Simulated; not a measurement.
Species: Pa III. Configuration: [Xe] 4f14 5d10 5f2 6s1.5 6p6 6d1 6f0.5 (fractional occupations, a model configuration). Method: scalar-relativistic Kohn-Sham, BLYP, spin-polarised, spherical densities, finite nucleus; open shells are filled with parallel spins first (spin-orbit coupling, left out, can overturn this in heavy ions); Fermi nuclear charge, rms radius 5.6995 fm; computed with a radial shooting solver on a logarithmic mesh with Libxc functionals.

Unscreened Slater integrals over Kohn-Sham orbitals (eV). They are taken over the spin-up orbitals. Empty in this configuration: 7s.

F0(6f,6f): 3.9263
F2(6f,6f): 2.1286
F4(6f,6f): 1.4246
F6(6f,6f): 1.0557
F0(6f,6d): 4.8725
F2(6f,6d): 1.4129
F4(6f,6d): 0.68144
G1(6f,6d): 0.74207
G3(6f,6d): 0.49611
G5(6f,6d): 0.36478
F0(6f,5f): 5.0960
F2(6f,5f): 0.73102
F4(6f,5f): 0.28757
F6(6f,5f): 0.17574
G0(6f,5f): 0.22192
G2(6f,5f): 0.23727
G4(6f,5f): 0.17948
G6(6f,5f): 0.13848
F0(6f,6p): 5.0163
F2(6f,6p): 0.86210
G2(6f,6p): 0.10697
G4(6f,6p): 0.097957
F0(6f,7s): 4.7325
G3(6f,7s): 1.0740
F0(6d,6d): 9.2033
F2(6d,6d): 4.9460
F4(6d,6d): 3.3218
F0(6d,5f): 11.033
F2(6d,5f): 4.1001
F4(6d,5f): 2.3075
G1(6d,5f): 2.7689
G3(6d,5f): 2.0289
G5(6d,5f): 1.5170
F0(6d,6p): 10.629
F2(6d,6p): 5.0954
G1(6d,6p): 5.4839
G3(6d,6p): 3.4639
F0(6d,7s): 7.8248
G2(6d,7s): 2.8509
F0(5f,5f): 16.771
F2(5f,5f): 8.2500
F4(5f,5f): 5.3307
F6(5f,5f): 3.8902
F0(5f,6p): 14.577
F2(5f,6p): 6.8698
G2(5f,6p): 5.0759
G4(5f,6p): 3.6730
F0(5f,7s): 8.7505
G3(5f,7s): 0.75470
F0(6p,6p): 13.442
F2(6p,6p): 7.3715
F0(6p,7s): 8.5108
G1(6p,7s): 0.94189
F0(7s,7s): 7.0802

Derived for the open shells (J is the average intra-shell exchange parameter used in DFT+U). 5f: F4/F2 = 0.646, F6/F2 = 0.472, J = (286 F2 + 195 F4 + 250 F6)/6435 = 0.6793 eV. 6d: Racah B = F2/49 - 5 F4/441 = 0.06328 eV, C = 35 F4/441 = 0.2636 eV, C/B = 4.17, F4/F2 = 0.672, J = (F2 + F4)/14 = 0.5906 eV. 6f: F4/F2 = 0.669, F6/F2 = 0.496, J = (286 F2 + 195 F4 + 250 F6)/6435 = 0.1788 eV.

The run behind this needed 0.44 s of wall time on one thread (processor not recorded).
